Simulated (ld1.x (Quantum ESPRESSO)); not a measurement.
**At (Z = 85), TM: configuration errors across variants**

| Quantity | Value |
| --- | --- |
| Element | At (Z = 85) |
| Generator | ld1.x (Quantum ESPRESSO) 7.5 |
| Type | norm-conserving Troullier–Martins (Kleinman–Bylander form) |
| Functional | revPBE |
| Relativity | non-relativistic |
| Frozen core | [Xe] 4f14 |
| Valence charge | 17 |
| Reference configuration | 5d10 6s1 6p6 |
| Partial waves | 6p (bound): rc 2.05 bohr; 5d (bound): rc 1.75 bohr; 6s (bound): rc 1.75 bohr |
| Local potential | the s channel |
| Core correction | none |

All-electron excitation energies from the reference (eV): (1) 5d10 6s2 6p5 -8.261; (2) 5d10 6s2 6p4 2.252; (3) 5d10 6s2 6p3 20.794; (4) 5d10 6s2 6p4.5 -3.961; (5) 5d10 6s1 6p5 10.976; (6) 5d9 6s2 6p6 31.590; (7) 5d10 6s2 6p1 84.409.

4 further variants failed, have other tests or another functional or relativity, and are left out.

A true bound ghost makes a file unfit for plane-wave use even where its test errors are small: the radial tests pick states by their node count and pass the ghost by.

Errors AE − PS in meV (a dash: test not solved or not reliable):

```tsv
change	(1)	(2)	(3)	(4)	(5)	(6)	(7)	bound ghosts
base	-1.3	-4.1	-3.2	-3.1	+1.9	-262	+26	none
core correction a·sin(br)/r model core inside 1.22 bohr	-2.3	-4.0	+0.2	-3.8	+2.5	-314	+35	none
local potential the d channel	-2.0	-4.0	-7.8	-2.8	-0.8	-251	+6.9	s, p
wave 5d (bound): rc 1.75 bohr becomes 5d (bound): rc 1.88 bohr	-1.3	-4.1	-3.2	-3.1	+1.9	-248	+26	none
wave 6p (bound): rc 2.05 bohr becomes 6p (bound): rc 1.76 bohr	+0.9	-0.3	+3.3	-0.3	+2.1	-228	+37	p
wave 6s (bound): rc 1.75 bohr becomes 6s (bound): rc 1.44 bohr	+104	+167	+279	+130	+7.0	+1441	+771	p, s (extra level of the local part)
wave 6p (bound): rc 2.05 bohr becomes 6p (bound): rc 2.02 bohr	-1.3	-4.1	-3.2	-3.1	+1.9	-262	+26	none
```

Problem. Give the same row for: type RRKJ; rho0 0.01.

Solution. -3.6, -7.5, -8.2, -5.9, +1.6, -232, +22; bound ghosts: none.

Run times: 8 timed runs behind this took 2.2 to 2.8 s of wall time each (median 2.4 s), on one thread (processor not recorded).
